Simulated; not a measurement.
Program: an electronic-structure code. Geometries: PBE0-D4/def2-TZVP. ΔE: electronic, gas phase. CCSD(T)/CBS is the MP2 limit (def2-TZVPP, def2-QZVPP) plus CCSD(T) − MP2 in def2-TZVPP, frozen cores. Each species was taken in one conformer, which may not be the lowest.

`F[SiH](Cl)[SiH2][SiH3]` + `BC(=C)Cl` → `BC(=C)[SiH2][SiH3]` + `F[SiH](Cl)Cl`  (redistribution)

```json
{"species": "`F[SiH](Cl)[SiH2][SiH3]`", "MP2/def2-TZVPP energy (Eh)": "-1430.24416"}
{"species": "`BC(=C)Cl`", "MP2/def2-TZVPP energy (Eh)": "-562.86727"}
{"species": "`BC(=C)[SiH2][SiH3]`", "MP2/def2-TZVPP energy (Eh)": "-684.21573"}
{"species": "`F[SiH](Cl)Cl`", "MP2/def2-TZVPP energy (Eh)": "-1308.95772"}
```

(1) Work out ΔE.

Largest T1 diagnostic among the species: 0.013.

Answers

(1) ΔE = (-684.21573) + (-1308.95772) − (-1430.24416) − (-562.86727) = -0.06202 Eh = -162.8 kJ/mol. CCSD(T)/CBS gives -152.4 kJ/mol.

From PBE to PBE0 (25 % exact exchange), in def2-TZVPP and without D4, ΔE moves by −10.7 kJ/mol. The D4 term adds −3.1 kJ/mol with B3LYP and −1.7 kJ/mol with PBE0; it sums over pairs of atoms, weighted by their polarisabilities, and B3LYP, whose exchange is more repulsive, gets the larger term.

B3LYP here is the variant with VWN-RPA as its local correlation; programs differ in this.

Wall-clock times of runs on species here (5 to 14 atoms): PBE0-D4/def2-TZVPP single point (4 runs), 1.9 to 5.5 s each; CCSD(T)/def2-TZVPP single point (4 runs), 21 s to 17 min each. They ran on 2 to 4 threads of Arm Neoverse V1 or Arm Neoverse V2 (where recorded). Some hosts were shared, and the program was a development build.
